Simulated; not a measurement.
A set of 12 reactions (substitution), with CCSD(T)/CBS values in kJ/mol:

| reaction | ΔE |
| --- | --- |
| `CCB(N)O` + `CSS` → `CCSSC` + `NBO` | 17.3 |
| `CCB(C)F` + `O[Si](O)(O)S` → `CCS[Si](O)(O)O` + `CBF` | 50.9 |
| `C[CH](C)[Al]([Cl])[CH](C)C` + CH₃SH → `CSC(C)C` + `C[CH](C)[AlH][Cl]` | 17.7 |
| `C[O][GeH2][OH]` + `[OH][Ga]([Br])[O][SiH3]` → `C[O][Ga]([Br])[O][SiH3]` + `[OH][GeH2][OH]` | 2.4 |
| `ClBC1C[SiH2]1` + H₂S → `SC1C[SiH2]1` + `BCl` | 109.5 |
| `CCCCCCl` + `BN[SiH3]` → `BN([SiH3])CC` + `CCCCl` | 26.9 |
| `C/N=C\CN` + `O[Si](O)([SiH3])Br` → `CO[Si](O)([SiH3])Br` + `N=CCN` | 15.3 |
| `C[SiH]1NP1` + `O[SiH2][GeH3]` → `CO[SiH2][GeH3]` + `N1[SiH2]P1` | 105.8 |
| `C#CC(O)S` + `N=CO` → `C#C/N=C/O` + `OCS` | 31.3 |
| `FCBCl` + `[CH2]1[NH][AlH]1` → `FC[N]1[CH2][AlH]1` + `BCl` | 15.9 |
| `C[O][Sn][OH]` + `C1CNC1` → `CN1CCC1` + `[OH][Sn][OH]` | -50.3 |
| `C/C([SiH3])=C\F` + `[OH][Ga]([SH])[SH]` → `C[O][Ga]([SH])[SH]` + `F/C=C/[SiH3]` | 64.6 |

Isolated molecules relaxed with PBE0-D4/def2-TZVP; ΔE leaves out vibrations. CBS: MP2 limit from def2 TZ/QZ plus the TZ coupled-cluster correction, frozen cores. This one scheme is used for every species. Double bonds are as drawn, so ΔE can hold a change between cis and trans. Functionals use def2-TZVPP. B3LYP here is the variant with VWN-RPA as its local correlation; programs differ in this. def2 core potentials past Kr. For Br, Ga, Ge, Sn outer-core shells are correlated without core-valence functions, which leaves a few kJ/mol of doubt a bond. Scalar relativity is left out up to krypton. Each species was taken in one conformer, which may not be the lowest.

**Question.** Give the mean, mean absolute and largest difference (level minus CCSD(T)/CBS, kJ/mol) for: PBE0-D4, B3LYP-D4, ωB97X-V, ωB97M-V, B2PLYP, PBE, r2SCAN, PBE0, B3LYP, HF/def2-TZVPP, CCSD(T)/def2-TZVPP, MP2/def2-QZVPP, SCS-MP2/def2-QZVPP, CCSD/CBS(def2). (An estimate is asked.)

**Answer.** Computed: 
```tsv
level	mean	mean absolute	largest
PBE0-D4	-0.7	2.4	-14.1
B3LYP-D4	-3.3	4.7	-13.4
ωB97X-V	-2.1	3.3	-7.5
ωB97M-V	0.2	2.2	-4.2
B2PLYP	-1.6	2.8	-9.9
PBE	-1.0	3.5	-18.0
r2SCAN	0.0	2.9	-14.0
PBE0	0.0	3.2	-16.1
B3LYP	-1.9	5.1	-17.3
HF/def2-TZVPP	-3.6	9.1	-15.1
CCSD(T)/def2-TZVPP	-0.4	1.9	-3.7
MP2/def2-QZVPP	0.1	2.9	6.2
SCS-MP2/def2-QZVPP	-1.5	1.6	-4.4
CCSD/CBS(def2)	0.5	1.3	3.3
```

The largest T1 diagnostic in the set is 0.018, for `[OH][Sn][OH]` (customary mark 0.02).

CCSD(T)/CBS is a level of theory with its own doubt, and the functionals carry their triple-zeta basis error, so these figures describe this set and don't rank the functionals.

Wall-clock times of runs on species here (3 to 22 atoms): PBE0-D4/def2-TZVPP single point (47 runs), 0.25 to 8.5 s each on 2 to 4 threads, plus one NVIDIA H100 GPU for 5 of the runs; wB97X-V/def2-TZVPP single point (47 runs), 0.45 to 20 s each on 2 to 4 threads, plus one NVIDIA H100 GPU for 5 of the runs; MP2/def2-QZVPP single point (40 runs), 3.9 to 62 s each on 2 to 4 threads, plus one NVIDIA H100 GPU for 7 of the runs; PBE0-D4/def2-TZVP vibrational analysis (36 runs), 2.9 s to 7.2 min each on 2 to 4 threads, plus one NVIDIA H100 GPU for one of the runs. They ran on various AMD EPYC, Arm Neoverse and Intel Xeon processors (where recorded). Some hosts and some GPUs were shared, and the program was a development build.
